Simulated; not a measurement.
Fl1.25+, 112.75 electrons, occupied as [Rn] 5f14 6d10 7p(up 1, down 1) 7s(up 0.75, down 0) (fractional occupations, a model configuration). Method: scalar-relativistic Kohn-Sham, r2SCAN, spin-polarised, spherical densities, finite nucleus; meta-GGA in the generalised Kohn-Sham scheme; Fermi nuclear charge, rms radius 6.1 fm (estimated from 0.836 A^(1/3) + 0.57 fm); computed with a radial shooting solver on a logarithmic mesh with Libxc functionals.

Unscreened Slater integrals over Kohn-Sham orbitals (hartree). They are taken over the spin-up orbitals.

| integral | value |
|---|---|
| F0(7p,7p) | 0.30133 |
| F2(7p,7p) | 0.16476 |
| F0(7p,7s) | 0.34483 |
| G1(7p,7s) | 0.17243 |
| F0(7p,6d) | 0.36580 |
| F2(7p,6d) | 0.12871 |
| G1(7p,6d) | 0.057788 |
| G3(7p,6d) | 0.046783 |
| F0(7p,6p) | 0.37905 |
| F2(7p,6p) | 0.093075 |
| G0(7p,6p) | 0.014597 |
| G2(7p,6p) | 0.020445 |
| F0(7s,7s) | 0.43063 |
| F0(7s,6d) | 0.48517 |
| G2(7s,6d) | 0.16391 |
| F0(7s,6p) | 0.51861 |
| G1(7s,6p) | 0.064076 |
| F0(6d,6d) | 0.59407 |
| F2(6d,6d) | 0.31786 |
| F4(6d,6d) | 0.21428 |
| F0(6d,6p) | 0.67383 |
| F2(6d,6p) | 0.33662 |
| G1(6d,6p) | 0.38248 |
| G3(6d,6p) | 0.24193 |
| F0(6p,6p) | 0.81098 |
| F2(6p,6p) | 0.44469 |

Derived for the open shells (J is the average intra-shell exchange parameter used in DFT+U). 7p: J = F2/5 = 0.03295 hartree.

The calculation behind this needed 0.69 s on one thread (processor not recorded).
